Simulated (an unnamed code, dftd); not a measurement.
System: CH$_{3}$BF$_{2}$, charge 0, singlet. CH3BF2 (difluoro(methyl)borane, SMILES CB(F)F).
B3LYP-D3(BJ)/def2-TZVP minimum from the unnamed code:
```
C
H 1 1.0901
H 1 1.0901 2 109.66
H 1 1.0957 2 106.94 3 -115.62
B 1 1.5571 2 112.10 4 -119.19
F 5 1.3275 1 122.10 2 -152.62
F 5 1.3275 6 115.79 1 178.69
```
Charge 0, spin multiplicity 1.

Quantity: enthalpy of formation at 298 K (by atomisation, with harmonic B3LYP-D3(BJ) thermal terms and the atoms' measured values of the G2/97 table; no spin-orbit terms), in kcal/mol. Radicals and triplets start from unrestricted determinants; spin-orbit coupling is neglected. Correlated methods leave the cores frozen. Rows without X2C or -DK are non-relativistic. CBS(X,Y): correlation extrapolated as X^-3, Hartree-Fock from the larger set (Q,5: extrapolated as (X+1)exp(-9√X)). A bracket is a step between two methods taken in the basis named. Functionals run without relativity, which enters their misses. Double hybrids freeze cores in their MP2 part. '+ core + X2C': CCSD(T) terms for core correlation (cc-pwCVTZ) and scalar relativity (cc-pVTZ-DK). Where a partner has so few electrons that a lower coupled-cluster level is exact, that level stands in.

```
level                                                                            program  enthalpy of formation at 298 K (kcal/mol)  difference against the last row
------------------------------------------------------------------------  --------------  -----------------------------------------  -------------------------------
HF/CBS(cc-pVQZ,cc-pV5Z)                                                          unnamed                                      -33.4                            160.3
PBE0-D3(BJ)/def2-TZVPD                                                   unnamed + dftd3                                     -193.0                              0.7
B2PLYP-D4/def2-TZVPD                                                     unnamed + dftd4                                     -188.3                              5.4
MP2/CBS(cc-pVTZ,cc-pVQZ)                                                         unnamed                                     -212.5                            -18.8
CCSDT(Q)/cc-pVDZ                                                                 unnamed                                     -140.5                             53.2
CCSD(T)/CBS(cc-pVQZ,cc-pV5Z) + [CCSDT(Q) - CCSD(T)]/cc-pVDZ + core + X2C         unnamed                                     -193.7                              0.0
```
